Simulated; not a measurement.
Reactions of C₄H₁₀Cl₂GaN, SMILES `CC[N](CC)[Ga]([Cl])[Cl]`.

Gas-phase electronic energies from the program, PBE0-D4/def2-TZVP geometries. CCSD(T)/CBS adds triple-zeta CCSD(T) − MP2 to the extrapolated MP2 energy (def2 sets, frozen cores). This one scheme is used for every species, atoms too. For atomizations the MP2-based limit and the directly extrapolated one differ by several kJ/mol either way, and by 10 to 25 for some Ge, Se and Sn compounds, so smaller differences from it don't rank the levels. Open shells (•) are unrestricted, without spin–orbit coupling. Spin–orbit coupling would lower the free atoms: a little for C, Cl; clearly for Ga. Elements past krypton have def2 core potentials. Bonds to Ga, Ge, Hf are less sure, by a few kJ/mol each and by 10 to 20 or more in all where they break to atoms, as the def2 sets lack core-valence functions. Scalar relativity is left out up to krypton. One conformer a species, not always the lowest.

Order these by ΔE at CCSD(T)/CBS, lowest first. (An estimate is asked.)
A. `CC[N](CC)[Ga]([Cl])[Cl]` → 4 C• + 2 Cl• + Ga• + 10 H• + N•
B. `CC[N](CC)[Ga]([Cl])[Cl]` + `O=C/C=C\O` → `[Cl][Ga-]1([Cl])[O]C=CC=[O+]1` + diethylamine
C. `CC[N](CC)[Ga]([Cl])[Cl]` + `C=CCCl` → gallium trichloride + `C=CCN(CC)CC`
D. `CC[N](CC)[Ga]([Cl])[Cl]` + `C[O][GeH]([F])[O]C` → `[Cl][GaH][Cl]` + `CC[N](CC)[Ge]([F])([O]C)[O]C`
E. `CC[N](CC)[Ga]([Cl])[Cl]` + dimethylamine → `C[N](C)[Ga]([Cl])[Cl]` + diethylamine
F. `CC[N](CC)[Ga]([Cl])[Cl]` + `C[N](C)[Hf]([F])([Cl])[Cl]` → `[F][Ga]([Cl])[Cl]` + `CC[N](CC)[Hf]([Cl])([Cl])[N](C)C`
G. `CC[N](CC)[Ga]([Cl])[Cl]` + silanol → `[SiH3][O][Ga]([Cl])[Cl]` + diethylamine
H. `CC[N](CC)[Ga]([Cl])[Cl]` → `CC(C)(C)[NH][Ga]([Cl])[Cl]`

B (-107.2 kJ/mol), C (-53.9 kJ/mol), H (-43.5 kJ/mol), G (-11.4 kJ/mol), E (+3.0 kJ/mol), D (+25.0 kJ/mol), F (+80.2 kJ/mol), A (+6720.1 kJ/mol).

Largest T1 diagnostic: 0.018, for `O=C/C=C\O`.

Wall-clock times of runs on species here (4 to 27 atoms): PBE0-D4/def2-TZVP relaxation (18 runs), 6 to 51 s each on 2 to 11 threads, plus one NVIDIA H100 GPU for 8 of the runs; PBE0-D4/def2-TZVP vibrational analysis (12 runs), 22 s to 4 min each on 2 to 4 threads, plus one NVIDIA H100 GPU for 2 of the runs. They ran on various AMD EPYC and Arm Neoverse processors (where recorded). Some hosts and some GPUs were shared with other jobs. The program was a development build.
